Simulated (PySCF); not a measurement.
Stepwise substitution at one centre (Sn OCH3-C2H5). All species are isolated molecules in the gas phase. One relaxed conformer stands for each flexible species; it need not be the lowest. Strings in code marks are SMILES.

The LUMO from two functionals at the same geometries (PBE0-D4/def2-SVP), both in PySCF: PBE-D3(BJ)/def2-TZVP and PBE0-D4/def2-TZVP. 

```csv
species,PBE-D3(BJ)/def2-TZVP (eV),PBE0-D4/def2-TZVP (eV)
0 of 4 OCH3 replaced by C2H5,-2.65,-1.65
1 of 4 OCH3 replaced by C2H5 (`[O](C)[Sn]([O]C)([O]C)[CH2]C`),-1.75,-0.76
2 of 4 OCH3 replaced by C2H5 (`C[O][Sn]([CH2]C)([O]C)[CH2]C`),-1.01,-0.06
```

Over these rows, drawn at random from the members with no instability flagged (it was tested for open shells, ions and some series alone), PBE minus PBE0-D4: mean -0.98 eV, from -1.00 eV to -0.94 eV.
